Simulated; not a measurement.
The einsteinium ion Es52+, configuration [Kr] 4d10 4f1. Calculated with a radial shooting solver on a logarithmic mesh with Libxc functionals: non-relativistic Kohn-Sham, LB94 model potential, spin-polarised, spherical densities, point nucleus; open shells are filled with parallel spins first (spin-orbit coupling, left out, can overturn this in heavy ions); relativity is left out, which matters for an element this heavy.

Normalised radial functions P(r) = r R(r), r in bohr:

r	5s up
0.001417	0.1476
0.001611	0.1644
0.001831	0.1826
0.002081	0.2022
0.002365	0.2230
0.002688	0.2448
0.003055	0.2674
0.003472	0.2902
0.003946	0.3128
0.004485	0.3343
0.005097	0.3537
0.005793	0.3697
0.006584	0.3807
0.007483	0.3849
0.008505	0.3802
0.009666	0.3643
0.01099	0.3348
0.01249	0.2894
0.01419	0.2263
0.01613	0.1444
0.01833	0.0443
0.02083	-0.0720
0.02368	-0.1994
0.02691	-0.3299
0.03035	-0.4449
0.03449	-0.5456
0.0392	-0.6068
0.04455	-0.6108
0.05063	-0.5424
0.05755	-0.3932
0.06541	-0.1671
0.07434	0.1160
0.08449	0.4167
0.09603	0.6787
0.1091	0.8362
0.124	0.8287
0.141	0.6218
0.1602	0.2275
0.1821	-0.2818
0.207	-0.7774
0.2352	-1.1036
0.2674	-1.1259
0.3039	-0.7860
0.3454	-0.1408
0.3925	0.6394
0.4461	1.3237
0.5071	1.7117
0.5763	1.7207
0.655	1.4176
0.7444	0.9700
0.8461	0.5501
0.9616	0.2557
1.093	0.0958
1.242	0.0283
1.412	0.0064
1.605	0.0011

5s up (empty): eigenvalue -2091.6 eV, 4 radial nodes at r = 0.0193, 0.0707, 0.170, 0.354 bohr, <r> = 0.525 bohr, 90 % of the charge inside 0.726 bohr.

Cost: the calculation behind this took 0.22 s on one thread (processor not recorded).
